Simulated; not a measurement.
Harmonic frequencies (cm⁻¹) at PBE0-D4/def2-TZVP from the program: 107, 134, 151, 160, 165, 208, 359, 528, 540, 583, 594, 792, 845, 858, 887, 913, 936, 940, 1269, 1285, 1452, 1457, 1463, 1465, 2191, 2215, 2222, 3055, 3058, 3148, 3150, 3156, 3156.

(1) Which molecule is it?
A. `C[AsH]C[SiH3]`
B. `CC[AsH]C`
C. `CC[AsH][SiH3]`
D. `C[As](C)[SiH3]`

Answers

(1) D.

Wall-clock times of runs on species here: PBE0-D4/def2-TZVP vibrational analysis (4 runs), 3.1 to 3.7 min each. They ran on 4 threads of various AMD EPYC, Arm Neoverse and Intel Xeon processors (where recorded). Some shared hosts; development build.
